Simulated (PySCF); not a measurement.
Isomers C₅H₈FNSi:

A. `N=C1C[SiH](/C=C/F)C1`
B. SMILES C=C(C#N)[Si](C)(C)F
C. `C[SiH2]n1cccc1F`

Spectrum 1. $^{1}$H NMR (300 MHz, computed): δ 10.61 (br s, 1H), 6.89 (m, 1H), 5.56 (m, 1H), 4.71 (m, 1H), 2.68 (m, 1H), 2.54 (m, 1H), 2.46 (m, 1H), 2.14 (m, 1H). $^{13}$C{$^{1}$H} NMR (computed): δ 179.4 (C), 169.0 (CH), 107.3 (CH), 34.2 (CH2), 34.2 (CH2).

Spectrum 2. $^{1}$H NMR (300 MHz, computed): δ 6.29 (m, 1H), 6.07 (m, 1H), 5.86 (m, 1H), 5.12 (q, 2H), 0.53 (t, 3H). $^{13}$C{$^{1}$H} NMR (computed): δ 160.5 (C), 117.3 (CH), 114.1 (CH), 94.2 (CH), -2.6 (CH3).

Spectrum 3. $^{1}$H NMR (300 MHz, computed): δ 7.05 (m, 1H), 6.83 (m, 1H), 0.49 (m, 6H). $^{13}$C{$^{1}$H} NMR (computed): δ 156.6 (CH2), 128.3 (C), 122.9 (C), 0.2 (CH3).

- σ from GIAO-PBE0/pcSseg-1
- geometry from GFN2-xTB
- program: PySCF
- one computed conformer, relativity neglected, in vacuum, fast rotation and ring inversion assumed for equivalent nuclei

Chemical shifts δ = σref − σ; $^{1}$H (σ = 31.72 ppm) and $^{13}$C (σ = 186.93 ppm) against TMS, all at this level. Splittings of carbon signals by F and P are missing where no couplings were computed. Where no couplings were computed, multiplicities follow the n + 1 count of equivalent neighbours, and m marks all less simple cases (inequivalent or close neighbours, rings, F or P nearby). Shifts are as computed. Against solution values, carbons near 30 ppm lie about +3 ppm off and those near 130 ppm about +5 ppm (rms about the fit 2.1 ppm; single classes can miss by 10 ppm). Of 1328 compounds with measured shifts, 309 miss one by over three times the rms of a fit or turn the order of signals round; such compounds aren't used in these exercises. Signals without a measured value on file couldn't be tested in this way; 1H shifts scatter by 0.2 ppm about their fit, and single ones miss by 0.5 ppm. OH and NH positions are gas-phase values without hydrogen bonding to other molecules.

Which spectrum belongs to which compound?

Answers

1–A, 2–C, 3–B.

- Spectrum 1 (A): 5 $^{13}$C signals; δC 107.3 is an alkene CH; δH 10.61 is the hydrogen on an imine nitrogen.
- Spectrum 2 (C): 5 $^{13}$C signals; δC 160.5 is an aromatic carbon bearing fluorine; δC -2.6 is a methyl carbon bonded to Si.
- Spectrum 3 (B): 4 $^{13}$C signals; δC 156.6 is a terminal =CH2 carbon; δC 128.3 is a fully substituted alkene carbon.

Cost: 3 timed runs behind this (PBE0/pcSseg-1 NMR shielding; inputs of 16 atoms) took 25 to 52 s of wall time each, on one thread of various Arm Neoverse processors. The hosts were shared with other jobs, which can slow a run.
